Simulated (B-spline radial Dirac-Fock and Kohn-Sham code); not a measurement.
**How the binding energies of Pu⁴⁺ add up**

System: plutonium as Pu⁴⁺ in the configuration 1s2 2s2 2p6 3s2 3p6 3d10 4s2 4p6 4d10 4f14 5s2 5p6 5d10 5f2 6s2 6p6 6d2 (an excited configuration); nuclear rms radius 5.8948 fm (A = 244).

Input of the calculation (task.json; shells as n, l, electrons):

```json
{"items": [{
  "Z": 94,
  "q": 4,
  "cfg": [[1, 0, 2], [2, 0, 2], [2, 1, 6], [3, 0, 2], [3, 1, 6], [3, 2, 10], [4, 0, 2], [4, 1, 6], [4, 2, 10], [4, 3, 14], [5, 0, 2], [5, 1, 6], [5, 2, 10], [5, 3, 2], [6, 0, 2], [6, 1, 6], [6, 2, 2]],
  "A": 244,
  "rrms": 5.8948,
  "do": ["binding"]
}]}
```

Command: `python xray_run.py task.json out`

Model: relaxed Dirac-Fock hole states (ΔSCF) with Breit and QED corrections and a finite nucleus. Program: an atomic code on a B-spline grid. Correlation and solid-state effects are left out. Energies are counted from the vacuum level.

All terms are in eV, carry their sign (relaxation lowers the binding energy) and add up to the binding energy; ⟨r⟩ is the mean radius of the orbital in the initial state.

```tsv
subshell	−ε (Koopmans)	relaxation	Breit	self-energy	vacuum polarisation	binding energy	⟨r⟩ (bohr)
K (1s)	122742.9	-105.08	-517.41	-372.64	95.97	121843.8	0.013
L1 (2s)	23350.8	-62.21	-64.86	-61.79	15.39	23177.3	0.055
L2 (2p1/2)	22509.9	-68.23	-107.40	-6.03	1.95	22330.2	0.044
L3 (2p3/2)	18244.4	-61.69	-56.36	-5.69	-0.45	18120.2	0.055
M1 (3s)	6064.8	-34.54	-12.87	-14.51	3.61	6006.5	0.142
M2 (3p1/2)	5682.5	-36.21	-21.76	-1.78	0.50	5623.2	0.134
M3 (3p3/2)	4684.3	-32.62	-10.61	-1.51	-0.14	4639.4	0.152
M4 (3d3/2)	4084.5	-36.43	-9.43	0.92	-0.16	4039.4	0.131
M5 (3d5/2)	3885.9	-35.26	-6.19	0.42	-0.15	3844.8	0.137
N1 (4s)	1653.1	-15.42	-2.93	-3.88	0.97	1631.9	0.309
N2 (4p1/2)	1478.4	-15.60	-5.11	-0.39	0.13	1457.5	0.307
N3 (4p3/2)	1212.0	-13.76	-2.09	-0.32	-0.05	1195.8	0.343
N4 (4d3/2)	933.6	-14.08	-1.54	0.29	-0.05	918.2	0.339
N5 (4d5/2)	884.6	-13.55	-0.76	0.17	-0.05	870.4	0.349
N6 (4f5/2)	517.4	-14.46	0.03	0.26	-0.04	503.2	0.337
N7 (4f7/2)	504.5	-14.17	0.38	0.21	-0.04	490.9	0.342
O1 (5s)	428.2	-5.75	-0.62	-0.96	0.24	421.1	0.642
O2 (5p1/2)	356.5	-5.52	-1.08	-0.06	0.03	349.8	0.666
O3 (5p3/2)	291.5	-4.72	-0.35	-0.04	-0.02	286.4	0.739
O4 (5d3/2)	182.1	-4.16	-0.15	0.09	-0.02	177.8	0.818
O5 (5d5/2)	172.0	-3.93	0.00	0.06	-0.01	168.1	0.844
O6,7 (5f)	59.45	-2.25	0.14	0.05	-0.01	57.39	1.157
P1 (6s)	107.9	-1.24	-0.12	-0.22	0.06	106.4	1.372
P2 (6p1/2)	83.13	-1.09	-0.20	-0.01	0.00	81.85	1.488
P3 (6p3/2)	69.78	-0.79	-0.05	0.00	0.00	68.93	1.666
P4,5 (6d)	40.92	-0.33	0.00	0.01	0.00	40.61	2.199
```

For the deepest level, K (1s), the Breit terms make up -0.425 % of the binding energy, QED -0.227 % and orbital relaxation -0.086 %.

Spin-orbit splittings: 2p 4210.0 eV, 3p 983.8 eV, 3d 194.7 eV, 4p 261.7 eV, 4d 47.80 eV, 4f 12.24 eV, 5p 63.44 eV, 5d 9.71 eV.
